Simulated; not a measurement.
**Molecular dynamics of BClFH3O**

The input (input.yaml):

```yaml
crystal:
  periodic: [false, false, false]
  atoms:
    - { symbol: B, position_ang: [-0.020153, 0.226963, 0.071564] }
    - { symbol: F, position_ang: [0.205654, -0.004578, 1.684862] }
    - { symbol: Cl, position_ang: [1.376747, -0.439992, -0.827162] }
    - { symbol: O, position_ang: [-1.304832, -0.026218, -0.280762] }
    - { symbol: H, position_ang: [-1.401686, -0.760588, -0.898655] }
    - { symbol: H, position_ang: [0.147781, 1.541252, 0.319591] }
    - { symbol: H, position_ang: [0.223589, 1.080063, 1.253263] }
basis:
  gaussian: { orbitals: def2-SVP }
hamiltonian:
  xc: b3lyp
  dispersion: d4
md:
  timestep: 0.5
  n_steps: 200
  ensemble: nve
  temperature: 300.0
  initial_velocities: maxwell_boltzmann
  seed: 9848
```

Command:

```bash
$ dft run input.yaml --threads 2 --pin off --max-ram 3072MiB --backend cpu --events-out ev --progress --plain --runs-dir out
```

It starts at the highest image of a converged band. Of that band: The profile has 2 maxima (images 2, 5) with wells between them (image 3): this band takes more than one step, which may be the mechanism or a detour left from its start path. A structure lower than the first end lies on the path between it and the top, so the climb from that side starts below the end, which may itself be a saddle point or a shallow side well. Neighbouring images differ by up to 2.0 eV, so the band resolves the path poorly. A vibrational analysis at the climbing image gives one clearly imaginary mode, 1198i cm⁻¹: a first-order saddle point.

Output, in part (step lines, the closing report, with atoms numbered from 0):

```
md step     0: t =     0.00 fs  T =   300.0 K  F+E_penalty+E_count = -18005.66507004 eV  E_kin = 0.193890 eV  conserved = -18005.47118004 eV  (25 SCF iters)
[... lines left out ...]
Total energy: -18006.40602900 eV, -661.7232163854 hartree
Atom 0 at    -0.212576     0.371882    -1.344300 Å, force    -0.164802    -0.521667     0.895040 eV/Å
Atom 1 at     0.374216    -0.152988     2.958725 Å, force    -0.105356    -0.024992    -0.093232 eV/Å
Atom 2 at     1.355439    -0.414909    -0.902564 Å, force    -0.457026     0.167445    -0.059696 eV/Å
Atom 3 at    -1.335965     0.121345    -0.633501 Å, force     0.252628     0.010606    -0.392821 eV/Å
Atom 4 at    -1.343793    -0.548418     0.072917 Å, force     0.347144     0.334057    -0.263631 eV/Å
Atom 5 at    -0.244852     1.136969    -2.263133 Å, force    -0.010895     0.016011    -0.015967 eV/Å
Atom 6 at     0.688446    -0.709063     2.289630 Å, force     0.138307     0.018540    -0.069695 eV/Å
Dipole moment:    -0.053904    -0.362517    -0.116976 e Å
```

The steps, from the saved trajectory:

```json
{"time (fs)": "0", "T (K)": "300", "potential energy less start (eV)": "0.000", "conserved less start (meV/atom)": "0.00"}
{"time (fs)": "3", "T (K)": "220", "potential energy less start (eV)": "0.052", "conserved less start (meV/atom)": "0.04"}
{"time (fs)": "6", "T (K)": "106", "potential energy less start (eV)": "0.126", "conserved less start (meV/atom)": "0.08"}
{"time (fs)": "9", "T (K)": "107", "potential energy less start (eV)": "0.125", "conserved less start (meV/atom)": "0.04"}
{"time (fs)": "12", "T (K)": "177", "potential energy less start (eV)": "0.080", "conserved less start (meV/atom)": "0.04"}
{"time (fs)": "15", "T (K)": "279", "potential energy less start (eV)": "0.014", "conserved less start (meV/atom)": "0.06"}
{"time (fs)": "18", "T (K)": "439", "potential energy less start (eV)": "-0.090", "conserved less start (meV/atom)": "0.07"}
{"time (fs)": "21", "T (K)": "747", "potential energy less start (eV)": "-0.289", "conserved less start (meV/atom)": "-0.03"}
{"time (fs)": "24", "T (K)": "980", "potential energy less start (eV)": "-0.439", "conserved less start (meV/atom)": "0.03"}
{"time (fs)": "27", "T (K)": "1149", "potential energy less start (eV)": "-0.548", "conserved less start (meV/atom)": "0.05"}
{"time (fs)": "30", "T (K)": "1176", "potential energy less start (eV)": "-0.566", "conserved less start (meV/atom)": "-0.01"}
{"time (fs)": "33", "T (K)": "1199", "potential energy less start (eV)": "-0.581", "conserved less start (meV/atom)": "0.02"}
{"time (fs)": "36", "T (K)": "1257", "potential energy less start (eV)": "-0.618", "conserved less start (meV/atom)": "0.09"}
{"time (fs)": "39", "T (K)": "1286", "potential energy less start (eV)": "-0.637", "conserved less start (meV/atom)": "0.01"}
{"time (fs)": "42", "T (K)": "1277", "potential energy less start (eV)": "-0.632", "conserved less start (meV/atom)": "-0.02"}
{"time (fs)": "45", "T (K)": "1281", "potential energy less start (eV)": "-0.634", "conserved less start (meV/atom)": "0.06"}
{"time (fs)": "48", "T (K)": "1349", "potential energy less start (eV)": "-0.677", "conserved less start (meV/atom)": "0.07"}
{"time (fs)": "51", "T (K)": "1487", "potential energy less start (eV)": "-0.768", "conserved less start (meV/atom)": "-0.04"}
{"time (fs)": "54", "T (K)": "1490", "potential energy less start (eV)": "-0.769", "conserved less start (meV/atom)": "-0.01"}
{"time (fs)": "57", "T (K)": "1439", "potential energy less start (eV)": "-0.736", "conserved less start (meV/atom)": "0.06"}
{"time (fs)": "60", "T (K)": "1426", "potential energy less start (eV)": "-0.728", "conserved less start (meV/atom)": "0.06"}
{"time (fs)": "63", "T (K)": "1403", "potential energy less start (eV)": "-0.713", "conserved less start (meV/atom)": "-0.02"}
{"time (fs)": "66", "T (K)": "1297", "potential energy less start (eV)": "-0.644", "conserved less start (meV/atom)": "0.02"}
{"time (fs)": "69", "T (K)": "1254", "potential energy less start (eV)": "-0.616", "conserved less start (meV/atom)": "0.08"}
{"time (fs)": "72", "T (K)": "1295", "potential energy less start (eV)": "-0.643", "conserved less start (meV/atom)": "0.05"}
{"time (fs)": "75", "T (K)": "1361", "potential energy less start (eV)": "-0.686", "conserved less start (meV/atom)": "-0.05"}
{"time (fs)": "78", "T (K)": "1292", "potential energy less start (eV)": "-0.641", "conserved less start (meV/atom)": "0.00"}
{"time (fs)": "81", "T (K)": "1185", "potential energy less start (eV)": "-0.571", "conserved less start (meV/atom)": "0.08"}
{"time (fs)": "84", "T (K)": "1189", "potential energy less start (eV)": "-0.574", "conserved less start (meV/atom)": "0.02"}
{"time (fs)": "87", "T (K)": "1232", "potential energy less start (eV)": "-0.603", "conserved less start (meV/atom)": "-0.05"}
{"time (fs)": "90", "T (K)": "1202", "potential energy less start (eV)": "-0.583", "conserved less start (meV/atom)": "0.04"}
{"time (fs)": "93", "T (K)": "1223", "potential energy less start (eV)": "-0.596", "conserved less start (meV/atom)": "0.11"}
{"time (fs)": "96", "T (K)": "1359", "potential energy less start (eV)": "-0.685", "conserved less start (meV/atom)": "-0.02"}
{"time (fs)": "99", "T (K)": "1432", "potential energy less start (eV)": "-0.732", "conserved less start (meV/atom)": "-0.04"}
```

All steps were run. The conserved energy stayed within 0.12 meV per atom of its start (net change -0.068 meV per atom), so the integration is sound. The kinetic energy rose, since the run started high on the potential surface and went downhill. It ends in pieces (BClH2O + FH), so much of that is their flight and rotation, not heat. A run of 0.1 ps of so small a system gives no equilibrium averages. The orbitals stay closed-shell, which can raise the energy where a bond breaks towards radicals; this wasn't checked here.

Between its relaxed ends the band would form B1–H6, F2–H7 and break B1–F2, H6–H7. These pairs go: B1–H6 1.35 → 1.20 Å, F2–H7 1.17 → 0.93 Å, B1–F2 1.65 → 4.37 Å, H6–H7 1.04 → 5.00 Å. In the last frame they stand as after the step (other bonds may differ from the relaxed reactants and products). It ends as BClH2O + FH. Pairs count as bonded within 1.25 times the sum of covalent radii (0.12 Å more for H–H).

Last frame:

```xyz
7
Properties=species:S:1:pos:R:3
B -0.213 0.372 -1.344
F 0.374 -0.153 2.959
Cl 1.355 -0.415 -0.903
O -1.336 0.121 -0.633
H -1.344 -0.548 0.073
H -0.245 1.137 -2.263
H 0.688 -0.709 2.290
```

The run took 3.8 min on 2 threads of Arm Neoverse V2 (shared host), peak memory 0.16 GiB.
